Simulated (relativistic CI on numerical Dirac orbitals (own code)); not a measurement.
# Calculated levels, Cf89+

Calculated at this level of theory: Dirac-Coulomb-Breit CI, orbitals from a KLI potential per configuration, a model potential for QED, unscaled Slater integrals (own radial code, finite nucleus).

Configurations in the expansion (outside the closed core 1s2): 2s2 2p5, 2s 2p6, 2s2 2p4 3s, 2s2 2p4 3p, 2s2 2p4 3d, 2p6 3s, 2p6 3p, 2p6 3d, 2s 2p5 3s, 2s 2p5 3p, 2s 2p5 3d, 2s2 2p4 4s, 2s2 2p4 4p, 2s2 2p4 4d, 2s2 2p4 4f, 2s2 2p3 3s2, 2s2 2p3 3s 3p, 2s2 2p4 5s, 2s2 2p3 3s 3d, 2s2 2p4 5p, 2s2 2p3 3p2, 2s2 2p4 5d, 2s2 2p4 5f, 2s2 2p4 5g, 2s2 2p3 3p 3d, 2s 2p5 4s, 2s 2p4 3s2, 2s2 2p3 3d2, 2s 2p5 4p, 2s 2p5 4d, 2s 2p5 4f, 2s 2p4 3s 3p, 2s 2p4 3s 3d, 2s 2p4 3p2, 2s 2p4 3p 3d, 2s 2p5 5s. Levels of other configurations are missing.

The lowest level is 2s2 2p5 2P°_3/2, with 100 % of that term; Hund's rules for 2s2 2p5 give 2P° with J = 3/2, in agreement.

| No. | Configuration | Term | J | E (eV) | % | Lifetime (s) | jj configuration (%) |
| --- | --- | --- | --- | --- | --- | --- | --- |
| 1 | 2s2 2p5 | 2P° | 3/2 | 0.0 | 100 |  | 2p3/2^3 (100) |
| 2 | 2s2 2p5 | 2P° | 1/2 | 5380.1 | 100 | 7.54e-13 | 2p1/2 2p3/2^4 (100) |
| 3 | 2s 2p6 | 2S | 1/2 | 6145.4 | 100 | 2.57e-15 | 2s (100) |
| 4 | 2s2 2p4 3s | 4P | 5/2 | 14684.3 | 67 | 5.86e-15 | 2p3/2^2 3s (100) |
| 5 | 2s2 2p4 3s | 2P | 3/2 | 14701.2 | 56 | 9.82e-16 | 2p3/2^2 3s (100) |
| 6 | 2s2 2p4 3s | 2S | 1/2 | 14785.9 | 66 | 1.96e-15 | 2p3/2^2 3s (100) |
| 7 | 2s2 2p4 3p | 2D° | 5/2 | 14904.2 | 37 | 1.06e-13 | 2p3/2^2 3p1/2 (100) |
| 8 | 2s2 2p4 3p | 4P° | 3/2 | 14904.9 | 30 | 2.64e-13 | 2p3/2^2 3p1/2 (100) |
| 9 | 2s2 2p4 3p | 2P° | 1/2 | 14999.2 | 74 | 1.35e-13 | 2p3/2^2 3p1/2 (100) |
| 10 | 2s2 2p4 3p | 4D° | 7/2 | 16440.6 | 67 | 3.09e-14 | 2p3/2^2 3p3/2 (100) |
| 11 | 2s2 2p4 3p | 2D° | 5/2 | 16441.5 | 52 | 3.11e-14 | 2p3/2^2 3p3/2 (100) |
| 12 | 2s2 2p4 3p | 2P° | 1/2 | 16443.1 | 51 | 3.15e-14 | 2p3/2^2 3p3/2 (100) |
| 13 | 2s2 2p4 3p | 2P° | 3/2 | 16516.6 | 49 | 2.38e-14 | 2p3/2^2 3p3/2 (100) |
| 14 | 2s2 2p4 3p | 2P° | 3/2 | 16557.2 | 71 | 3.13e-14 | 2p3/2^2 3p3/2 (100) |
| 15 | 2s2 2p4 3d | 2F | 7/2 | 16648.7 | 39 | 4.87e-14 | 2p3/2^2 3d3/2 (100) |
| 16 | 2s2 2p4 3d | 4D | 3/2 | 16651.4 | 31 | 7.93e-15 | 2p3/2^2 3d3/2 (100) |
| 17 | 2s2 2p4 3d | 4D | 5/2 | 16651.8 | 31 | 2.08e-15 | 2p3/2^2 3d3/2 (100) |
| 18 | 2s2 2p4 3d | 4P | 1/2 | 16658.2 | 53 | 7.17e-16 | 2p3/2^2 3d3/2 (100) |
| 19 | 2s2 2p4 3d | 2D | 3/2 | 16747.8 | 70 | 4.84e-15 | 2p3/2^2 3d3/2 (100) |
| 20 | 2s2 2p4 3d | 4F | 9/2 | 16971.5 | 67 | 1.32e-12 | 2p3/2^2 3d5/2 (100) |
| 21 | 2s2 2p4 3d | 2F | 7/2 | 16972.1 | 50 | 5.08e-13 | 2p3/2^2 3d5/2 (100) |
| 22 | 2s2 2p4 3d | 2P | 1/2 | 16993.3 | 65 | 4.17e-16 | 2p3/2^2 3d5/2 (100) |
| 23 | 2s2 2p4 3d | 2D | 5/2 | 17026.3 | 53 | 1.76e-16 | 2p3/2^2 3d5/2 (100) |
| 24 | 2s2 2p4 3d | 2P | 3/2 | 17027.3 | 47 | 1.55e-16 | 2p3/2^2 3d5/2 (100) |
| 25 | 2s2 2p4 3d | 2D | 5/2 | 17086.6 | 70 | 3.26e-16 | 2p3/2^2 3d5/2 (100) |
| 26 | 2s2 2p4 3s | 4P | 3/2 | 20096.4 | 88 | 1.22e-14 | 2p1/2 2p3/2^3 3s (100) |
| 27 | 2s2 2p4 3s | 2P | 1/2 | 20110.7 | 67 | 1.15e-15 | 2p1/2 2p3/2^3 3s (100) |
| 28 | 2s2 2p4 3s | 2D | 5/2 | 20112.9 | 67 | 5.83e-15 | 2p1/2 2p3/2^3 3s (100) |
| 29 | 2s2 2p4 3s | 2D | 3/2 | 20124.4 | 65 | 1.30e-15 | 2p1/2 2p3/2^3 3s (100) |
| 30 | 2s2 2p4 3p | 4P° | 1/2 | 20304.4 | 51 | 3.99e-13 | 2p1/2 2p3/2^3 3p1/2 (100) |
| 31 | 2s2 2p4 3p | 4D° | 3/2 | 20309.4 | 53 | 2.20e-13 | 2p1/2 2p3/2^3 3p1/2 (100) |
| 32 | 2s2 2p4 3p | 2F° | 5/2 | 20319.4 | 52 | 1.62e-13 | 2p1/2 2p3/2^3 3p1/2 (100) |
| 33 | 2s2 2p4 3p | 2P° | 3/2 | 20399.2 | 45 | 1.12e-13 | 2p1/2 2p3/2^3 3p1/2 (99) |
| 34 | 2s 2p5 3s | 4P° | 5/2 | 20752.1 | 100 | 5.17e-15 | 2s 2p3/2^3 3s (100) |
| 35 | 2s 2p5 3s | 2P° | 3/2 | 20796.7 | 72 | 1.14e-15 | 2s 2p3/2^3 3s (100) |
| 36 | 2s 2p5 3s | 2P° | 1/2 | 20896.0 | 88 | 8.56e-16 | 2s 2p3/2^3 3s (100) |
| 37 | 2s 2p5 3s | 2P° | 3/2 | 20912.8 | 81 | 2.28e-15 | 2s 2p3/2^3 3s (100) |
| 38 | 2s 2p5 3p | 2D | 5/2 | 20976.9 | 44 | 5.05e-16 | 2s 2p3/2^3 3p1/2 (100) |
| 39 | 2s 2p5 3p | 4P | 3/2 | 20979.4 | 44 | 1.12e-15 | 2s 2p3/2^3 3p1/2 (100) |
| 40 | 2s 2p5 3p | 2P | 1/2 | 21108.0 | 43 | 4.35e-16 | 2s 2p3/2^3 3p1/2 (100) |
| 41 | 2s 2p5 3p | 2D | 3/2 | 21108.7 | 59 | 6.28e-16 | 2s 2p3/2^3 3p1/2 (100) |
| 42 | 2s2 2p4 4s | 4P | 5/2 | 21491.9 | 67 | 2.64e-15 | 2p3/2^2 4s (100) |
| 43 | 2s2 2p4 4s | 2P | 3/2 | 21498.1 | 56 | 1.52e-15 | 2p3/2^2 4s (100) |
| 44 | 2s2 2p4 4p | 2D° | 5/2 | 21580.9 | 37 | 2.60e-15 | 2p3/2^2 4p1/2 (100) |
| 45 | 2s2 2p4 4p | 4P° | 3/2 | 21581.6 | 30 | 2.68e-15 | 2p3/2^2 4p1/2 (100) |

Energies count from the lowest computed level; ° marks odd parity; lifetimes are radiative, by E1, M1, E2, M2 decay to levels of this space only. Filled j subshells are mostly left out of the jj labels.

The mean weight of the leading LS term, summed over parents, in these 45 levels is 60 %, and that of the leading jj configuration (from the same eigenvectors) 100 %, so jj coupling describes them better and the LS labels are nominal.

At this charge energies of transitions that change n are usually good to better than 1 %, and those within a shell (Δn = 0) to a few per cent.

LS names give the leading component of a level, which can be under half, so a name can repeat, a term be missing and a line seem to break the LS rules.

The run behind this needed 2.4 s on one thread (processor not recorded).
